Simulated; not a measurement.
The numbers below are computed, except where a source is named.
All-electron atom: Cm2.75+ in [Rn] 5f5.75 7s1.5 (fractional occupations, a model configuration). Level of theory: scalar-relativistic Kohn-Sham, BLYP, spin-unpolarised, spherical densities, finite nucleus; Fermi nuclear charge, rms radius 5.8153 fm (a radial shooting solver on a logarithmic mesh with Libxc functionals).

Unscreened Slater integrals over Kohn-Sham orbitals (hartree).

\begin{tabular}{lr}
integral & value \\ \hline
F0(7s,7s) & 0.29879 \\
F0(7s,5f) & 0.37370 \\
G3(7s,5f) & 0.024422 \\
F0(7s,6p) & 0.35782 \\
G1(7s,6p) & 0.040538 \\
F0(7s,6s) & 0.36775 \\
G0(7s,6s) & 0.017915 \\
F0(5f,5f) & 0.79212 \\
F2(5f,5f) & 0.39651 \\
F4(5f,5f) & 0.25962 \\
F6(5f,5f) & 0.19083 \\
F0(5f,6p) & 0.63085 \\
F2(5f,6p) & 0.28114 \\
G2(5f,6p) & 0.18088 \\
G4(5f,6p) & 0.13505 \\
F0(5f,6s) & 0.72098 \\
G3(5f,6s) & 0.22602 \\
F0(6p,6p) & 0.55858 \\
F2(6p,6p) & 0.30664 \\
F0(6p,6s) & 0.60775 \\
G1(6p,6s) & 0.37850 \\
F0(6s,6s) & 0.68017 \\
\end{tabular}

Derived for the open shells (J is the average intra-shell exchange parameter used in DFT+U). 5f: F4/F2 = 0.655, F6/F2 = 0.481, J = (286 F2 + 195 F4 + 250 F6)/6435 = 0.03290 hartree.

The calculation behind this needed 0.19 s of wall time on one thread (processor not recorded).
